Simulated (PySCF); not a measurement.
PySCF was given this input:
```python
from pyscf import gto, scf

mol = gto.Mole()
mol.atom = '''
    B     0.45246787    1.03175198    0.70924270
    H     1.55663385    1.12076363    1.16677293
    H     0.54786695    1.94634000   -0.05385383
    H    -0.12513580    0.99820092    1.75477456
    P    -0.19992142   -0.43646577   -0.30320099
    H     0.47015962   -0.69637951   -1.47983857
    H    -1.50405231   -0.32751939   -0.73136377
    H    -0.20899039   -1.65317897    0.34530999
'''
mol.basis = 'def2-svp'
mol.charge = 1
mol.spin = 1
mol.verbose = 4
mol.build()

mf = scf.UHF(mol)
mf.kernel()
```

Q: What does this run give for the nuclear repulsion energy, number of basis functions, total energy, <S^2>?

A: 
nuclear repulsion energy: 59.8538 Eh
number of basis functions: 62
total energy: -368.4061 Eh
<S^2>: 0.769

These values belong to the state on which the SCF converged, which isn't shown to be the lowest.
